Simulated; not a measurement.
Values are calculated unless marked as measured or tabulated.
Species: As28+. Configuration: 2s2 2p1 3d2 (not the ground configuration). Level of theory: scalar-relativistic Kohn-Sham, LDA (Slater exchange, Perdew-Wang correlation), spin-polarised, spherical densities, finite nucleus; open shells are filled with parallel spins first; Fermi nuclear charge, rms radius 4.0968 fm (a radial shooting solver on a logarithmic mesh with Libxc functionals).

Normalised radial functions P(r) = r R(r), r in bohr:

r,2s down
0.004378,0.5346
0.00539,0.6313
0.006637,0.7390
0.008237,0.8603
0.01014,0.9815
0.01249,1.0996
0.01537,1.2026
0.01908,1.2757
0.02349,1.2900
0.02892,1.2213
0.0359,1.0299
0.0442,0.7031
0.05441,0.2245
0.06753,-0.4161
0.08315,-1.1125
0.1024,-1.7814
0.1271,-2.2990
0.1564,-2.4918
0.1926,-2.3213
0.239,-1.8192
0.2943,-1.1952
0.3624,-0.6344
0.4497,-0.2508
0.5537,-0.0749
0.6817,-0.0153
0.8461,-0.0018
1.042,-0.0001

2s down: eigenvalue -3268.1 eV, 1 radial node at r = 0.0590 bohr, <r> = 0.182 bohr, 90 % of the charge inside 0.279 bohr.

The run behind this needed 0.08 s of wall time on one thread (processor not recorded).
